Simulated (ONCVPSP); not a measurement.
# lawrencium, ONCV: configuration errors across variants

Lr (Z = 103), optimised norm-conserving Vanderbilt (ONCV), made with ONCVPSP 4.0.1 (PBE, scalar-relativistic). Core [Xe] 4f14 5d10, reference 5f14 6s2 6p6 7s2 7p1. Waves: 6s+7s: rc 1.65 bohr, ncon 4, nbas 8, qcut 6.6 1/bohr, 2 projectors; 6p+7p: rc 2.05 bohr, ncon 3, nbas 6, qcut 7.4 1/bohr, 2 projectors; d scattering state at 0.33 Ha: rc 1.55 bohr, ncon 4, nbas 8, qcut 6.6 1/bohr, 3 projectors, debl 2 Ha; 5f: rc 1.40 bohr, ncon 3, nbas 7, qcut 10 1/bohr, 2 projectors, debl 1.5 Ha. Local part: polynomial inside 1.10 bohr (lpopt 5, dvloc0 1 Ha). Core correction: polynomial model core, fcfact 0.7.

In the d channel the program set the typed energies aside and used 0.050, 2.050, 4.050 Ha.

All-electron excitation energies from the reference (eV): (1) 5f14 6s2 6p6 7s2 7p0 3.862; (2) 5f14 6s2 6p6 7s1 7p0 18.679; (3) 5f13 6s2 6p6 6d1 7s2 7p1 13.463.

2 further variants failed, have other tests or too few solved ones, and are left out.

A true bound ghost makes a file unfit for plane-wave use even where its test errors are small: the radial tests pick states by their node count and pass the ghost by.

Errors AE − PS in meV (a dash: test not solved or not reliable):

```csv
change,(1),(2),(3),bound ghosts,GHOST(+) flags above zero
base,-2.5,-11,+96,"s, d","p, d"
s: qcut 5.8; p: qcut 6.5; d: qcut 5.8; f: qcut 8.7,-2.5,-11,+151,"s, d","p, d"
d: nproj 2,-2.5,-11,+96,s,"p, d"
f: rc 1.66,-2.5,-11,+192,"s, d","p, d"
s: rc 2.02,-2.5,-12,+101,"s, d","p, d"
```

(1) Give the same row for: p: ncon 5, nbas 8.

## Answers

(1) -2.5, -11, +82; bound ghosts: s, d; GHOST(+) flags above zero: p, d.

Time and hardware: 5 timed runs behind this took 5.7 to 6.4 s of wall time each (median 6.2 s), on one thread (processor not recorded).
